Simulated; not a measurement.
All-electron atom: the uranium ion U2+ in [Rn] 5f4.

Method: scalar-relativistic Kohn-Sham, LB94 model potential, spin-polarised, spherical densities, finite nucleus; open shells are filled with parallel spins first (spin-orbit coupling, left out, can overturn this in heavy ions); Fermi nuclear charge, rms radius 5.8571 fm; computed with a radial shooting solver on a logarithmic mesh with Libxc functionals.

Energy parts (Ry):
part                    energy
kinetic             65838.4801
electron-nucleus  -141626.8600
Hartree             20809.1544
(The LB94 potential has no energy functional, so no total or exchange-correlation energy is given.)

Orbitals (lengths in bohr, moments of r in powers of bohr):
\begin{tabular}{lrrrrr}
orbital & occ. & eigenvalue (Ry) & <r> & <r^2> & <r^4> \\ \hline
1s down & 1 & -8547.014 & 0.01364 & 0.0002612 & 1.949e-07 \\
1s up & 1 & -8547.014 & 0.01364 & 0.0002612 & 1.949e-07 \\
2s down & 1 & -1600.685 & 0.05724 & 0.003900 & 0.00002666 \\
2s up & 1 & -1600.684 & 0.05724 & 0.003900 & 0.00002666 \\
2p down & 3 & -1331.398 & 0.05331 & 0.003484 & 0.00002423 \\
2p up & 3 & -1331.397 & 0.05331 & 0.003484 & 0.00002423 \\
3s up & 1 & -405.5274 & 0.1477 & 0.02498 & 0.0009400 \\
3s down & 1 & -405.5214 & 0.1477 & 0.02498 & 0.0009399 \\
3p up & 3 & -330.7489 & 0.1518 & 0.02675 & 0.001118 \\
3p down & 3 & -330.7414 & 0.1518 & 0.02675 & 0.001118 \\
3d up & 5 & -265.5371 & 0.1381 & 0.02227 & 0.0008632 \\
3d down & 5 & -265.5325 & 0.1381 & 0.02227 & 0.0008630 \\
4s up & 1 & -104.2189 & 0.3205 & 0.1158 & 0.01915 \\
4s down & 1 & -104.1980 & 0.3205 & 0.1158 & 0.01916 \\
4p up & 3 & -79.87225 & 0.3450 & 0.1350 & 0.02651 \\
4p down & 3 & -79.85705 & 0.3451 & 0.1351 & 0.02653 \\
4d up & 5 & -55.20945 & 0.3578 & 0.1472 & 0.03323 \\
4d down & 5 & -55.19686 & 0.3579 & 0.1472 & 0.03326 \\
4f up & 7 & -29.04789 & 0.3536 & 0.1463 & 0.03808 \\
4f down & 7 & -29.03359 & 0.3538 & 0.1464 & 0.03814 \\
5s down & 1 & -24.05013 & 0.6648 & 0.4942 & 0.3428 \\
5s up & 1 & -24.03800 & 0.6652 & 0.4949 & 0.3441 \\
5p up & 3 & -16.44560 & 0.7507 & 0.6326 & 0.5725 \\
5p down & 3 & -16.44521 & 0.7496 & 0.6306 & 0.5683 \\
5d up & 5 & -8.49200 & 0.8843 & 0.8882 & 1.196 \\
5d down & 5 & -8.46702 & 0.8812 & 0.8817 & 1.177 \\
6s up & 1 & -4.79994 & 1.473 & 2.427 & 8.484 \\
6s down & 1 & -4.69500 & 1.474 & 2.431 & 8.555 \\
6p up & 3 & -2.99696 & 1.828 & 3.755 & 20.90 \\
6p down & 3 & -2.89917 & 1.844 & 3.827 & 21.91 \\
5f up & 4 & -1.50530 & 1.490 & 2.751 & 16.54 \\
5f down & 0 & -1.43024 & 1.500 & 2.820 & 18.17 \\
\end{tabular}

The highest occupied level is 5f up at -20.481 eV. Summed over all electrons, <r^2> = 57.26 bohr^2, which gives a Langevin (diamagnetic) susceptibility term of -45.4 x 10^-6 cm^3/mol. The spin density at the nucleus is -12.99 e/bohr^3 (1s -0.07, 2s 0.47, 3s -5.79, 4s 9.53, 5s -10.39, 6s -6.74). The electron density at the nucleus is 6.775e+06 e/bohr^3 (large components only). The density falls to 0.001 e/bohr^3 at r = 3.79 bohr. Spin moment in Bohr magnetons: 4.

The run behind this needed 4 s of wall time on one thread (processor not recorded).
